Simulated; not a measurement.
Reactions of `B[SiH2][GeH3]`.

Calculated with an electronic-structure code (gas phase, PBE0-D4/def2-TZVP geometries, no zero-point term in ΔE). CBS: MP2 limit from def2 TZ/QZ plus the TZ coupled-cluster correction, frozen cores. This one scheme is used for every species. Functionals use def2-TZVPP. For Br, Ge outer-core shells are correlated without core-valence functions, which leaves a few kJ/mol of doubt a bond. Scalar relativity is left out up to krypton. One conformer a species, not always the lowest.

```json
{"reaction": "`B[SiH2][GeH3]` + `C[SiH2]NCO` → `BCN[SiH2]C` + `O[SiH2][GeH3]`", "B2PLYP (kJ/mol)": "-151", "CCSD(T)/CBS(def2) (kJ/mol)": "-149"}
{"reaction": "`B[SiH2][GeH3]` + `FB(S)O[SiH3]` → `BOB(F)S` + `[SiH3][SiH2][GeH3]`", "B2PLYP (kJ/mol)": "-49", "CCSD(T)/CBS(def2) (kJ/mol)": "-49"}
{"reaction": "`B[SiH2][GeH3]` + `FCCl` → `Cl[CH2][GeH3]` + `B[SiH2]F`", "B2PLYP (kJ/mol)": "-160", "CCSD(T)/CBS(def2) (kJ/mol)": "-165"}
{"reaction": "`B[SiH2][GeH3]` + `BCCBr` → `[GeH3][CH2]CBr` + `B[SiH2]B`", "B2PLYP (kJ/mol)": "61", "CCSD(T)/CBS(def2) (kJ/mol)": "58"}
{"reaction": "`B[SiH2][GeH3]` + `[OH][GeH2][SH]` → `S[SiH2][GeH3]` + `[BH2][GeH2][OH]`", "B2PLYP (kJ/mol)": "4", "CCSD(T)/CBS(def2) (kJ/mol)": "0"}
{"reaction": "`B[SiH2][GeH3]` + CH₃SH → `B[SiH2]CS` + GeH₄", "B2PLYP (kJ/mol)": "36", "CCSD(T)/CBS(def2) (kJ/mol)": "35"}
{"reaction": "`B[SiH2][GeH3]` + H–F → `B[SiH2]F` + GeH₄", "B2PLYP (kJ/mol)": "-108", "CCSD(T)/CBS(def2) (kJ/mol)": "-96"}
{"reaction": "`B[SiH2][GeH3]` + `OCO` → `BOCO` + `[SiH3][GeH3]`", "B2PLYP (kJ/mol)": "-161", "CCSD(T)/CBS(def2) (kJ/mol)": "-153"}
```

Largest T1 diagnostic: 0.015, for `B[SiH2]B`.

Wall-clock times of runs on species here (2 to 15 atoms): PBE0-D4/def2-TZVPP single point (23 runs), 0.15 to 8.5 s each; PBE0-D4/def2-TZVP vibrational analysis (18 runs), 1.2 s to 4.4 min each. They ran on 2 to 4 threads of various AMD EPYC, Arm Neoverse and Intel Xeon processors (where recorded). Some hosts were shared with other jobs. The program was a development build.
